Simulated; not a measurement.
Ta, configuration [Xe] 4f14 5d3 5f2 (not the ground configuration). All-electron calculation, Dirac Kohn-Sham, BLYP, spin-unpolarised, spherical densities, finite nucleus; open shells are shared between the two j in proportion to 2j + 1; Fermi nuclear charge, rms radius 5.3507 fm. Program: a radial shooting solver on a logarithmic mesh with Libxc functionals.

Radial electron density D(r) = 4 pi r^2 rho(r):

| r (bohr) | D(r) (e/bohr) |
|---|---|
| 0.002717 | 31.24 |
| 0.003239 | 38.98 |
| 0.003832 | 47.51 |
| 0.004569 | 57.47 |
| 0.005405 | 67.64 |
| 0.006445 | 78.37 |
| 0.007686 | 88.34 |
| 0.009092 | 96.14 |
| 0.01084 | 101.5 |
| 0.01282 | 103.2 |
| 0.01529 | 101.4 |
| 0.01809 | 97.28 |
| 0.02157 | 92.78 |
| 0.02552 | 91.28 |
| 0.03043 | 95.42 |
| 0.03599 | 105.4 |
| 0.04292 | 119.4 |
| 0.05077 | 130.2 |
| 0.06054 | 132.5 |
| 0.07219 | 123.6 |
| 0.0854 | 110.5 |
| 0.1018 | 102.8 |
| 0.1205 | 107.4 |
| 0.1436 | 118.6 |
| 0.1699 | 120.4 |
| 0.2026 | 103.4 |
| 0.2397 | 78.20 |
| 0.2858 | 62.17 |
| 0.3381 | 64.36 |
| 0.4032 | 72.49 |
| 0.4808 | 69.71 |
| 0.5687 | 54.91 |
| 0.6781 | 36.83 |
| 0.8022 | 24.90 |
| 0.9566 | 18.30 |
| 1.132 | 14.31 |
| 1.349 | 10.29 |
| 1.596 | 6.638 |
| 1.903 | 3.710 |
| 2.252 | 1.967 |
| 2.685 | 0.9688 |
| 3.176 | 0.4756 |
| 3.787 | 0.2213 |
| 4.516 | 0.1216 |
| 5.342 | 0.1078 |
| 6.37 | 0.1452 |
| 7.535 | 0.1972 |
| 8.985 | 0.2203 |
| 10.63 | 0.1991 |
| 12.67 | 0.1428 |
| 14.99 | 0.08288 |
| 17.88 | 0.03648 |
| 21.15 | 0.01293 |
| 25.22 | 0.003260 |
| 29.83 | 0.0006416 |

D(r) has 5 maxima, at r = 0.0128, 0.0572, 0.159, 0.426, 8.99 bohr, and minima at 0.0249, 0.103, 0.302, 5.13 bohr, inside which lie 2.03, 11.10, 29.89, 71.10 electrons.

The calculation behind this took 0.24 s of wall time on one thread (processor not recorded).
